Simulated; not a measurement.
`[CH3][Sn]([CH3])([Cl])[Cl]` + H₂O → `[CH3][Sn]([OH])([Cl])[Cl]` + CH₄ at 500 K and 1 bar (formal hydrolysis of the Sn–C bond).

Isolated molecules relaxed with PBE0-D4/def2-TZVP; ΔE leaves out vibrations. CBS: MP2 limit from def2 TZ/QZ plus the TZ coupled-cluster correction, frozen cores. This one scheme is used for every species. Elements past krypton have def2 core potentials. For Sn outer-core shells are correlated without core-valence functions, which leaves a few kJ/mol of doubt a bond. Each species was taken in one conformer, which may not be the lowest.

| species | CCSD(T)/CBS energy (Eh) | H − E (kJ/mol) | S (J/(mol·K)) |
| --- | --- | --- | --- |
| `[CH3][Sn]([CH3])([Cl])[Cl]` | -1213.41687 | 252.1 | 481.7 |
| H₂O | -76.37941 | 73.2 | 206.3 |
| `[CH3][Sn]([OH])([Cl])[Cl]` | -1249.34724 | 188.7 | 476.3 |
| CH₄ | -40.46206 | 135.6 | 206.8 |

H − E and S are ideal-gas, rigid-rotor, harmonic terms from PBE0-D4/def2-TZVP, for one conformer and one mirror image of each species. 1 Eh = 2625.50 kJ/mol, R = 8.31446 J/(mol·K).

Q: By hand: ΔE, ΔH, ΔS and ΔG.

A: ΔE = (-1249.34724) + (-40.46206) − (-1213.41687) − (-76.37941) = -0.01302 Eh = -34.2 kJ/mol. Δ(H − E) = 188.7 + 135.6 − 252.1 − 73.2 = -1.0, so ΔH = -35.2 kJ/mol. ΔS = 476.3 + 206.8 − 481.7 − 206.3 = -4.9 J/(mol·K). ΔG = -35.2 − 500 × (-4.9)/1000 = -32.8 kJ/mol.

Q: By hand: the equilibrium constant, and the temperature at which ΔG would vanish if ΔH and ΔS stayed fixed.

A: log₁₀ K = −ΔG/(RT ln 10) = 3.4. ΔG = 0 at ΔH/ΔS = 7184 K, far beyond where these terms or the molecules hold.

The number of gas molecules stays the same, so ΔS is small and ΔH decides. A doubt of 5 kJ/mol in ΔE shifts log₁₀ K by 0.5 here. Other conformers and mirror images would add mixing entropy, several J/(mol·K) or more a flexible species. Modes under 60 cm⁻¹, often nearly free rotors, make the harmonic entropy too high. These are equilibria of isolated gas molecules and say nothing of rates. Largest T1 diagnostic: 0.012 (customary marks: 0.02 for closed shells, 0.045 for open ones).

Wall times of runs on species here (3 to 11 atoms): PBE0-D4/def2-TZVP relaxation (4 runs), 0.8 to 30 s each on 2 to 4 threads, plus one NVIDIA H100 GPU for one of the runs; PBE0-D4/def2-TZVP vibrational analysis (4 runs), 0.8 s to 2.9 min each on 2 to 4 threads, plus one NVIDIA H100 GPU for one of the runs. The processor was AMD EPYC 7R13 (where recorded). Some hosts and some GPUs were shared with other jobs. The program was a development build.
